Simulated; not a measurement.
Input:

Input:
```yaml
crystal:
  periodic: [false, false, false]
  atoms:
    - {symbol: Bi, position_ang: [0.00000000, -0.00000000, -0.00000000]}
    - {symbol: H, position_ang: [-0.00119215, -0.01758481, 1.86604734]}
    - {symbol: H, position_ang: [0.00119215, 0.01758481, -1.86604734]}
    - {symbol: H, position_ang: [1.79921888, -0.00095285, 0.00114048]}
    - {symbol: H, position_ang: [-0.89879359, 1.55857681, 0.01411314]}
    - {symbol: H, position_ang: [-0.90042529, -1.55762396, -0.01525362]}
basis:
  gaussian:
    orbitals: def2-TZVP
hamiltonian:
  xc: {name: r2SCAN}
relax: {f_tol: 0.003, max_steps: 100}
```

Which total energy does the run end on?

-217.55163 Eh (r2SCAN/def2-TZVP). The basis has 80 functions.
